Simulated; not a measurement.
Input (PBE/def2-TZVPD):

Input:
```yaml
crystal:
  periodic: [false, false, false]
  atoms:
    - {symbol: C, position_ang: [-2.33940638, -0.19896467, 0.00707298]}
    - {symbol: C, position_ang: [-1.04142932, 0.21915911, 0.06988788]}
    - {symbol: C, position_ang: [0.15191927, -0.51386040, -0.11470472]}
    - {symbol: C, position_ang: [1.41580073, 0.05657221, -0.01812593]}
    - {symbol: N, position_ang: [2.48809721, 0.52295882, 0.06000096]}
    - {symbol: H, position_ang: [-3.15695068, 0.49041244, 0.17413273]}
    - {symbol: H, position_ang: [-2.59840437, -1.23043960, -0.21106744]}
    - {symbol: H, position_ang: [-0.88897031, 1.27545564, 0.29569869]}
    - {symbol: H, position_ang: [0.10633907, -1.57357774, -0.34355194]}
basis:
  gaussian:
    orbitals: def2-TZVPD
hamiltonian:
  xc: {name: PBE}
total_charge: -1
output: {forces: true}
```

Output:

```
WARN dft: RAYON_NUM_THREADS=4 ignored (pool sized by the plan → 4); use --threads N
Functional definition: PBE
integrals: 0.11 GiB planned
1079 factors; their error is unknown
mean field: 1.00 GiB planned
mean field evaluation 1: about -5688.8187 eV, gradient 6.1e1 eV
mean field evaluation 2: about -5655.8253 eV, gradient 1.1e2 eV
mean field evaluation 4: about -5696.4388 eV, gradient 2.3e1 eV
mean field evaluation 8: about -5697.6998 eV, gradient 4.7e-1 eV
mean field evaluation 16: about -5697.6631 eV, gradient 5.6e-4 eV
mean field -5697.66307784 eV, -209.3852560960 hartree, gradient 1.4e-5 eV, S^2 0.000000; 0 other end points of the search recorded, 0 dependent functions left out
the calculation of the forces begins
reference -5697.66312553 eV, -209.3852578486 hartree; 18, 18 occupied and 203, 203 virtual orbitals, 1079 factors
Total energy: -5697.66312553 eV, -209.3852578486 hartree
Atom 0 at    -2.339406    -0.198965     0.007073 Å, force    -0.192868    -0.063853    -0.009708 eV/Å
Atom 1 at    -1.041429     0.219159     0.069888 Å, force     0.222290    -0.025394    -0.010280 eV/Å
Atom 2 at     0.151919    -0.513860    -0.114705 Å, force     0.059030     0.163285     0.034145 eV/Å
Atom 3 at     1.415801     0.056572    -0.018126 Å, force    -1.115285    -0.524551    -0.089818 eV/Å
Atom 4 at     2.488097     0.522959     0.060001 Å, force     1.316974     0.574747     0.096375 eV/Å
Atom 5 at    -3.156951     0.490412     0.174133 Å, force    -0.237378     0.190040     0.046311 eV/Å
Atom 6 at    -2.598404    -1.230440    -0.211067 Å, force    -0.088187    -0.292365    -0.061513 eV/Å
Atom 7 at    -0.888970     1.275456     0.295699 Å, force     0.047102     0.293844     0.062716 eV/Å
Atom 8 at     0.106339    -1.573578    -0.343552 Å, force    -0.011677    -0.315753    -0.068228 eV/Å
Dipole moment:    -0.519351    -0.167582    -0.025195 e Å
```
